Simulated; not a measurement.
Input (CCSD(T)/aug-cc-pVDZ):

Input:
```yaml
crystal:
  periodic: [false, false, false]
  atoms:
    - {symbol: O, position_ang: [-2.35775735, -0.38801892, -0.44689481]}
    - {symbol: B, position_ang: [-1.23494447, 0.00069577, -0.24039824]}
    - {symbol: O, position_ang: [-0.01919353, 0.47349117, -0.01841906]}
    - {symbol: B, position_ang: [1.23008676, 0.11914067, 0.23573654]}
    - {symbol: O, position_ang: [2.37998696, -0.16037002, 0.46822743]}
basis:
  gaussian:
    orbitals: aug-cc-pVDZ
magnetization: {spin_polarized: false}
correlation: {method: ccsd_t, electrons: outside_noble_gas}
output: {forces: true}
```

Output:

```
Functional definition: HF
integrals: 0.19 GiB planned
1116 factors; integrals over basis functions are off by at most 3.2e-4 eV
mean field: 0.36 GiB planned
mean field evaluation 1: about -7452.9508 eV, gradient 6.0e1 eV
mean field evaluation 2: about -7453.1874 eV, gradient 6.0e1 eV
mean field evaluation 4: about -7460.2608 eV, gradient 4.8e0 eV
mean field evaluation 8: about -7460.3638 eV, gradient 6.3e-1 eV
mean field evaluation 16: about -7452.9521 eV, gradient 6.0e1 eV
mean field -7460.36616554 eV, -274.1633997659 hartree, gradient 1.7e-6 eV, S^2 0.000000; 0 other end points of the search recorded, 0 dependent functions left out
5 core orbitals not correlated
reference -7460.36616554 eV, -274.1633997659 hartree; 12, 12 occupied and 98, 98 virtual orbitals, 1116 factors
densities: 0.91 GiB planned
second order -19.65013217 eV of doubles, -0.00000000 eV of singles
coupled cluster: 0.60 GiB planned
cycle   1  -18.97389921 eV  change    6.8e-1 eV  update   1.4e-1
cycle   2  -19.52933207 eV  change   -5.6e-1 eV  update   4.2e-2
cycle   3  -19.68357717 eV  change   -1.5e-1 eV  update   2.1e-2
cycle   4  -19.67157383 eV  change    1.2e-2 eV  update   4.2e-3
cycle   5  -19.66763530 eV  change    3.9e-3 eV  update   1.3e-3
cycle   6  -19.66884388 eV  change   -1.2e-3 eV  update   3.7e-4
cycle   7  -19.66895058 eV  change   -1.1e-4 eV  update   1.1e-4
cycle   8  -19.66887764 eV  change    7.3e-5 eV  update   4.0e-5
cycle   9  -19.66886934 eV  change    8.3e-6 eV  update   1.3e-5
cycle  10  -19.66887605 eV  change   -6.7e-6 eV  update   4.8e-6
perturbative correction -0.71578595 eV, -0.0263046485 hartree
the calculation of the forces begins
Total energy: -7480.75082754 eV, -274.9125222772 hartree
Atom 0 at    -2.357757    -0.388019    -0.446895 Å, force    -1.376586    -0.454670    -0.253847 eV/Å
Atom 1 at    -1.234944     0.000696    -0.240398 Å, force     0.647500     0.064186     0.124043 eV/Å
Atom 2 at    -0.019194     0.473491    -0.018419 Å, force    -0.028761     0.709521    -0.027601 eV/Å
Atom 3 at     1.230087     0.119141     0.235737 Å, force    -0.650176     0.001833    -0.126611 eV/Å
Atom 4 at     2.379987    -0.160370     0.468227 Å, force     1.408023    -0.320870     0.284016 eV/Å
Dipole moment:    -0.009447     0.233058    -0.009066 e Å
```
